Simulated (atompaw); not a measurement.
## fermium (Fm): PAW (atompaw) pseudisation with PBEsol, scalar-relativistic reference atom.

atompaw 4.2.0.5 input, output lines left out:

```
Fm 100
GGA-PBESOL scalarrelativistic loggrid 2001 logderivrange -7 5 301
7 7 6 5 0 0
7 0 1
7 1 0
6 2 0
5 3 12
0 0 0
c
c
c
c
c
v
v
c
c
c
c
v
v
c
c
c
v
c
v
3
3.00 2.40 2.95 3.00
n
n
y
1.3
n
y
-0.1
n
custom polynom2 7 10 vanderbiltortho sinc
4 0 troulliermartins
2.30
2.45
2.85
3.00
3.00
2.80
1.65
1.65
```

All-electron outer shells of the reference configuration (PBEsol, scalar-relativistic, ld1.x):

| shell | level (eV) | outermost node (bohr) | outermost maximum (bohr) |
| --- | --- | --- | --- |
| 5p | -288.83 | 0.36 | 0.61 |
| 5d | -143.26 | 0.37 | 0.68 |
| 6s | -67.04 | 0.66 | 1.14 |
| 6p | -31.83 | 0.76 | 1.39 |
| 5f | -11.83 | 0.37 | 0.82 |
| 7s | -9.56 | 1.50 | 2.99 |
| 6d | -6.23 | 0.91 | 2.21 |
| 7p | -5.06 | 1.96 | 4.29 |

Question: Estimate the cutoffs (Ry, on a coarse ladder) from which the occupation-weighted sum of valence levels, in a spherical-Bessel basis at the reference potential, stays within 10 and 1 mRy of its value at 400 Ry.

Answer: 300 Ry and over 300 Ry.

Question: What does a ghost test show?

Answer: No extra level below or beside the all-electron valence levels (s, p, d, f tested).

Question: Is the overlap operator S = 1 + Σ q|β⟩⟨β| positive definite (Bessel basis up to 400 Ry)?

Answer: Yes: its lowest eigenvalue is 0.52 (s channel).

Question: Which valence shell sets the plane-wave cutoff?

Answer: 5f: its level needs 300 Ry to come within 1 mRy, against 25 Ry for 6p.

Run time: the atompaw run behind this took 26 s of wall time on one thread (processor not recorded).
